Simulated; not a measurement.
Q: Name a neutral molecule of C, F, O, W and H with HOMO–LUMO gap (ωB97M-V/def2-TZVPP) between 11.30 and 11.60 eV and size of the dipole moment (PBE/def2-TZVPP) between 2.70 and 3.00 D (PBE0-D4/def2-TZVP geometry).

A: `[CH3][W](=[O])(=[O])[F]` (11.34 eV, 2.83 D). Other molecules can fit too; these were computed, each in one conformer that needn't be the lowest.

Wall-clock time of a run on this molecule: PBE0-D4/def2-TZVP vibrational analysis, 67 s. It ran on 4 threads of Intel Xeon Platinum 8488C. Shared host; development build.
